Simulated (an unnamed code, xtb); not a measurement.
Molecule: HBr2, net charge -1, singlet state. It need not be the lowest isomer of its formula. SMILES: Br.[Br-]

Atoms: Br1, H2, Br3. Bonds: Br1-H2, H2-Br3.

Bond lengths (Å) and angles (degrees), optimised from a linear, centrosymmetric (D∞h) start and keeping that symmetry, at several levels: GFN1-xTB with xtb; HF/def2-TZVP with the unnamed code; SVWN5/def2-TZVP with the unnamed code; r2SCAN/def2-TZVP with the unnamed code; MP2/def2-TZVP with the unnamed code.

```csv
coordinate,GFN1-xTB,HF/def2-TZVP,SVWN5/def2-TZVP,r2SCAN/def2-TZVP,MP2/def2-TZVP
Br1-H2,1.722,1.719,?,1.718,1.707
H2-Br3,1.722,1.719,?,1.718,1.707
Br1-H2-Br3,180.0,180.0,180.0,180.0,180.0
```

Task: Complete the blanks.

Result: 
- Br1-H2, SVWN5/def2-TZVP: 1.711
- H2-Br3, SVWN5/def2-TZVP: 1.711
